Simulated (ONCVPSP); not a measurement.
revPBE ONCV dataset for gallium, scalar-relativistic all-electron reference.

* Element: Ga (Z = 31)
* Generator: ONCVPSP 4.0.1
* Type: optimised norm-conserving Vanderbilt (ONCV)
* Functional: revPBE
* Relativity: scalar-relativistic
* Frozen core: [Ar] 3d10
* Valence charge: 3
* Reference configuration: 4s2 4p1
* Partial waves: 4s: rc 1.45 bohr, ncon 4, nbas 8, qcut 4.7 1/bohr, 1 projector; 4p: rc 1.80 bohr, ncon 5, nbas 8, qcut 4.8 1/bohr, 1 projector; d scattering state at 0.05 Ha: rc 1.85 bohr, ncon 4, nbas 7, qcut 6.1 1/bohr, 2 projectors, debl 3 Ha
* Local potential: polynomial inside 1.40 bohr (lpopt 1, dvloc0 0 Ha)
* Core correction: polynomial model core, fcfact 0.6

All-electron outer shells of the reference configuration (revPBE, scalar-relativistic, ld1.x):

```csv
shell,level (eV),outermost node (bohr),outermost maximum (bohr)
3p,-98.86,0.24,0.56
3d,-19.11,–,0.53
4s,-8.88,0.81,1.90
4p,-2.53,0.87,2.53
```

Question: Is a potential produced?

Answer: No. ONCVPSP 4.0.1 stopped with "optimize: ERROR ps0norm > uunorm, code will stop": the continuity conditions at rc already need more norm inside rc than the all-electron wave has, so norm conservation cannot be met. It happened in the s channel.

The ONCVPSP run behind this lasted 0.37 s of wall time on one thread (processor not recorded).
